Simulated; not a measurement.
Program: an electronic-structure code.

input.yaml

```yaml
crystal:
  periodic: [false, false, false]
  atoms:
    - { symbol: O, position_ang: [-1.811941, 0.238542, 0.984486] }
    - { symbol: Si, position_ang: [-0.619372, 0.79748, -0.002894] }
    - { symbol: Cl, position_ang: [0.414211, 2.350749, 0.914507] }
    - { symbol: Ge, position_ang: [0.979858, -0.875139, -0.555013] }
    - { symbol: H, position_ang: [-1.553718, -0.17491, 1.814376] }
    - { symbol: H, position_ang: [-1.324659, 1.369668, -1.169611] }
    - { symbol: H, position_ang: [0.306173, -2.029744, -1.317267] }
    - { symbol: H, position_ang: [1.596236, -1.43629, 0.739194] }
    - { symbol: H, position_ang: [2.101712, -0.286655, -1.424878] }
basis:
  gaussian: { orbitals: def2-mTZVP }
hamiltonian:
  xc: pbe0
  dispersion: d4
neb:
  order_check: false
  images: 9
  f_tol: 0.03
  max_iterations: 8
  initial_path: linear
  final_atoms:
    - { symbol: O, position: [-1.64812121, 0.29477965, 0.52477753] }
    - { symbol: Si, position: [-0.47669171, 1.09061345, -0.98465385] }
    - { symbol: Cl, position: [0.54462249, 2.30742437, 0.50021929] }
    - { symbol: Ge, position: [0.98048554, -0.85269067, -0.65055057] }
    - { symbol: H, position: [-1.05931819, 0.01107908, 1.24494488] }
    - { symbol: H, position: [-2.17278682, 1.02325397, 0.88878384] }
    - { symbol: H, position: [0.63445081, -2.08044619, -1.52208582] }
    - { symbol: H, position: [0.81200496, -1.30934838, 0.83204003] }
    - { symbol: H, position: [2.47385413, -0.53096428, -0.85057533] }
```

Run as:

```bash
$ dft run input.yaml --threads 2 --pin off --max-ram 3072MiB --backend cpu --events-out ev --progress --plain --runs-dir out
```

What happens when this is run?

The program refused the input.

```
Error: 9 input errors — fix all and re-run
  1. invalid value for `neb.final_atoms`: atom 0 takes position alone, and under basis.gaussian position_ang alone
  2. invalid value for `neb.final_atoms`: atom 1 takes position alone, and under basis.gaussian position_ang alone
  3. invalid value for `neb.final_atoms`: atom 2 takes position alone, and under basis.gaussian position_ang alone
  4. invalid value for `neb.final_atoms`: atom 3 takes position alone, and under basis.gaussian position_ang alone
  5. invalid value for `neb.final_atoms`: atom 4 takes position alone, and under basis.gaussian position_ang alone
  6. invalid value for `neb.final_atoms`: atom 5 takes position alone, and under basis.gaussian position_ang alone
  7. invalid value for `neb.final_atoms`: atom 6 takes position alone, and under basis.gaussian position_ang alone
  8. invalid value for `neb.final_atoms`: atom 7 takes position alone, and under basis.gaussian position_ang alone
  9. invalid value for `neb.final_atoms`: atom 8 takes position alone, and under basis.gaussian position_ang alone
```

Time and hardware: the PBE0-D4/def2-mTZVP path search behind this (9 atoms in its input) lasted 0.03 s of wall time on 2 threads of Intel Xeon Platinum 8375C (Ice Lake). The host was shared, and the program was a development build.
